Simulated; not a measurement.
The numbers below are computed, except where a source is named.
All-electron atom: Sg6+ in [Rn] 5f(5/2: 6, 7/2: 7) 7s1 (not the ground configuration). Code: a radial shooting solver on a logarithmic mesh with Libxc functionals. Model: Dirac Kohn-Sham, BLYP, spin-unpolarised, spherical densities, finite nucleus; Fermi nuclear charge, rms radius 5.97 fm (estimated from 0.836 A^(1/3) + 0.57 fm).

Normalised radial functions P(r) = r R(r) (large component), r in bohr:

```
   r/bohr * 5d5/2 (the largest magnitude, 1.44, reaches the edge; | marks zero)
0.0007456                             *
  0.00101                             *
 0.001369                             *
 0.001856                             *
 0.002515                             *
 0.003409                             *
  0.00462                             *
 0.006261                             *
 0.008486                             *
   0.0115                             *
  0.01559                             |*
  0.02112                             | *
  0.02863                             |   *
   0.0388                             |      *
  0.05258                             |         *
  0.07127                             |          *
  0.09658                             |        *
   0.1309                             *
   0.1774                  *          |
   0.2404              *              |
   0.3258                         *   |
   0.4416                             |               *
   0.5985                             |                          *
   0.8111                             |                     *
    1.099                             |         *
     1.49                             |  *
    2.019                             *
    2.736                             *
    3.709                             *
    5.026                             *
    6.812                             *
```

5d5/2: eigenvalue -262.77 eV, 2 radial nodes at r = 0.132, 0.347 bohr, <r> = 0.671 bohr, 90 % of the charge inside 0.971 bohr.

Timing: the calculation behind this took 0.26 s of wall time on one thread (processor not recorded).
